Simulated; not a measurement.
The numbers below are computed, except where a source is named.
Question: Spin polarisation of the 4d4 shell in neutral niobium. Start: [Kr] 4d(up 2, down 2) 5s(up 0.5, down 0.5); electrons of 4d are moved from spin down to spin up, other shells keep equal spins. Level of theory: scalar-relativistic Kohn-Sham, PBEsol, spin-polarised, spherical densities, finite nucleus; Fermi nuclear charge, rms radius of each element as measured or else 0.836 A^(1/3) + 0.57 fm (a radial shooting solver on a logarithmic mesh with Libxc functionals). Estimate the energy gained and the exchange splitting at a moment of 4 Bohr magnetons.

Answer: At moment 4 the spin-polarisation energy is -2.252 eV and the 4d exchange splitting 2.249 eV, that is 0.562 eV per Bohr magneton; E = -I m^2/4 would give I = 0.563 eV.

Timing: of two timed runs behind this, the shorter took 0.2 s of wall time and the longer 0.26 s, on one thread (processor not recorded).
